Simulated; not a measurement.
A set of 12 reactions (group exchange), with CCSD(T)/CBS values in kJ/mol:

```tsv
reaction	ΔE
`C=[C](O)[Al]([F])[F]` + `ClCBr` → `[F][Al]([F])[Br]` + `C=C(O)CCl`	-195.3
`O[CH2][SnH3]` + `C=C(C)C(C)=O` → `C[C](=O)[SnH3]` + `C=C(C)CO`	13.3
`C[AsH][AlH2]` + CH₄ → `C[AsH]C` + `[AlH3]`	88.2
`F[SiH2]BC[SiH3]` + `BC` → `BCB[SiH2]F` + `C[SiH3]`	1.1
`CC(=O)[SeH]` + `[CH3][GeH]([NH2])[Cl]` → `[CH3][GeH]([Cl])[SeH]` + `CC(N)=O`	-76.3
`C=C/C=C/C` + `[AlH3]` → `C/C=[CH]/[AlH2]` + `C=C`	-19.9
`ClBCCl` + `[AlH3]` → `[AlH2][BH]CCl` + HCl	117.7
`C=[CH][SnH2][F]` + `C=CC` → `C=C[CH2][SnH2][F]` + `C=C`	-3.5
`C#CCOC=C` + `C=C[SiH](O)O` → `C=C[Si](O)(O)C=C` + `C#CCO`	-57.2
`F[SiH]1CB1[SiH3]` + SiH₄ → `[SiH3]B1C[SiH]1[SiH3]` + H–F	118.5
`[F][SbH][SH]` + `[AlH3]` → `[F][SbH][AlH2]` + H₂S	12.1
`PBS` + `C#C` → `C#CBP` + H₂S	35.0
```

Calculated with an electronic-structure code (gas phase, PBE0-D4/def2-TZVP geometries, no zero-point term in ΔE). CCSD(T)/CBS is the MP2 limit (def2-TZVPP, def2-QZVPP) plus CCSD(T) − MP2 in def2-TZVPP, frozen cores. This one scheme is used for every species. Double bonds are as drawn, so ΔE can hold a change between cis and trans. DFT in def2-TZVPP. B3LYP here is the variant with VWN-RPA as its local correlation; programs differ in this. Elements past krypton have def2 core potentials. For As, Br, Ge, Sb, Se, Sn outer-core shells are correlated without core-valence functions, which leaves a few kJ/mol of doubt a bond. Scalar relativity is left out up to krypton. One conformer a species, not always the lowest. Close contacts that the SMILES don't draw, and that count in the energies: Cl···B 2.18 Å in `[AlH2][BH]CCl`.

(1) Give the mean, mean absolute and largest difference (level minus CCSD(T)/CBS, kJ/mol) for: PBE-D4, PBE0-D4, ωB97X-V, ωB97M-V, B2PLYP, r2SCAN, PBE0, B3LYP, MP2/def2-TZVPP, CCSD(T)/def2-TZVPP, HF/def2-QZVPP, SCS-MP2/def2-QZVPP, HF/CBS(def2), MP2/CBS(def2). (Estimate.)

The largest T1 diagnostic in the set is 0.017, for `C#CBP` (customary mark 0.02).

CCSD(T)/CBS is a level of theory with its own doubt, and the functionals carry their triple-zeta basis error, so these figures describe this set and don't rank the functionals.

Results:

(1) The program gave:
```tsv
level	mean	mean absolute	largest
PBE-D4	0.3	6.8	17.4
PBE0-D4	-1.4	5.2	-13.0
ωB97X-V	1.0	3.9	-8.9
ωB97M-V	1.2	3.8	13.4
B2PLYP	2.5	4.7	14.4
r2SCAN	1.6	3.7	10.7
PBE0	-0.8	5.4	-13.1
B3LYP	2.8	6.5	16.4
MP2/def2-TZVPP	1.4	2.5	6.9
CCSD(T)/def2-TZVPP	0.3	1.8	-4.3
HF/def2-QZVPP	1.3	11.6	31.2
SCS-MP2/def2-QZVPP	2.3	3.7	12.8
HF/CBS(def2)	1.3	11.7	31.5
MP2/CBS(def2)	1.1	2.6	5.9
```

Wall times of runs on species here (2 to 15 atoms): PBE-D4/def2-TZVPP single point (43 runs), 0.2 to 6 s each on 2 to 4 threads, plus one NVIDIA H100 GPU for one of the runs; CCSD(T)/def2-QZVPP single point (10 runs), 0.75 to 12 s each on 2 threads, plus one NVIDIA H100 GPU for 3 of the runs; MP2/def2-QZVPP single point (32 runs), 4.2 to 46 s each on 2 to 4 threads, plus one NVIDIA H100 GPU for one of the runs; PBE0-D4/def2-TZVP vibrational analysis (35 runs), 1.2 s to 3.5 min each on 2 to 4 threads. They ran on various AMD EPYC, Arm Neoverse and Intel Xeon processors (where recorded). Some hosts and some GPUs were shared, so the times are rough. The program was a development build.
